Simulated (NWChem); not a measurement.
Species: AlNH5F; SMILES of its parts N.[AlH2][F]

```xyz
8

Al    -0.6408     0.2986     0.0004
H     -1.4150     0.1862     1.3950
H     -1.4133     0.1852    -1.3952
F      0.7183     1.3056     0.0009
N      0.4152    -1.4694     0.0018
H      1.0161    -1.5254    -0.8227
H     -0.1788    -2.3000     0.0073
H      1.0227    -1.5193     0.8217
```
Atoms are numbered in this order, from 1.

Program: NWChem. Geometry: optimised at PBE0/def2-SVP. B3LYP is NWChem's, with the RPA form of VWN correlation. Static field.

Task: Among these, which level gives the lowest value of “isotropic polarisability (bohr³)”?
(A) B3LYP/def2-SVPD
(B) LDA (Slater exchange, VWN5)/def2-SVPD
(C) PBE/def2-SVPD
(D) BHandHLYP/def2-SVPD

Result: D, BHandHLYP/def2-SVPD. Values: BHandHLYP/def2-SVPD 38.8; B3LYP/def2-SVPD 41.0; PBE/def2-SVPD 43.1; LDA (Slater exchange, VWN5)/def2-SVPD 44.1
